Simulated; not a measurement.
The nobelium ion No69+, configuration [Ar] 3d10 4s2 4p3.

All-electron calculation, scalar-relativistic Kohn-Sham, r2SCAN, spin-polarised, spherical densities, finite nucleus; open shells are filled with parallel spins first (spin-orbit coupling, left out, can overturn this in heavy ions); meta-GGA in the generalised Kohn-Sham scheme; Fermi nuclear charge, rms radius 5.9 fm (estimated from 0.836 A^(1/3) + 0.57 fm). Program: a radial shooting solver on a logarithmic mesh with Libxc functionals.

Energy parts (eV):
part                       energy
total                  -876094.59
kinetic                1108544.81
electron-nucleus      -2105826.68
Hartree                 131730.72
exchange-correlation    -10543.44

Orbitals (lengths in bohr, moments of r in powers of bohr; <r^-3> diverges for s and p1/2; r(max) is where P^2 peaks):
orbital  occ.  eigenvalue (eV)  <r^-3>    r(max)       <r^4>      <r^2>
1s up       1        -154675.9       -  0.006631   1.106e-07  0.0001927
1s down     1        -154667.5       -  0.006631   1.106e-07  0.0001927
2s up       1        -33805.37       -   0.04079  0.00001420   0.002827
2s down     1        -33803.10       -   0.04080  0.00001420   0.002827
2p up       3        -27832.79   75080   0.03607  0.00001456   0.002692
2p down     3        -27827.76   75060   0.03608  0.00001456   0.002693
3s up       1        -11957.29       -    0.1155   0.0004674    0.01765
3s down     1        -11952.62       -    0.1156   0.0004670    0.01765
3p up       3        -10308.33   19860    0.1206   0.0005920    0.01957
3p down     3        -10302.94   19840    0.1206   0.0005903    0.01956
3d up       5        -9151.627    1990   0.09879   0.0004476    0.01625
3d down     5        -9145.856    1991   0.09881   0.0004460    0.01623
4s up       1        -5846.492       -    0.2440    0.006464    0.06832
4s down     1        -5813.724       -    0.2438    0.006452    0.06820
4p up       3        -5231.727    7147    0.2600    0.008311    0.07707
4p down     0        -5198.122    7172    0.2598    0.008294    0.07697
4d up       0        -4766.379   720.4    0.2545    0.008322    0.07588
4d down     0        -4735.201   727.0    0.2540    0.008251    0.07553
5s up       0        -3425.535       -    0.4267     0.04828     0.1897
5s down     0        -3380.516       -    0.4241     0.04683     0.1862

The highest occupied level is 4p up at -5231.7 eV. The electron density at the nucleus is 1.637e+07 e/bohr^3 (large components only). Summed over all electrons, <r^2> = 0.7050 bohr^2, which gives a Langevin (diamagnetic) susceptibility term of -0.558 x 10^-6 cm^3/mol. Spin moment in Bohr magnetons: 3. The density falls to 0.001 e/bohr^3 at r = 0.68 bohr.

Timing: the calculation behind this took 0.21 s of wall time on one thread (processor not recorded).
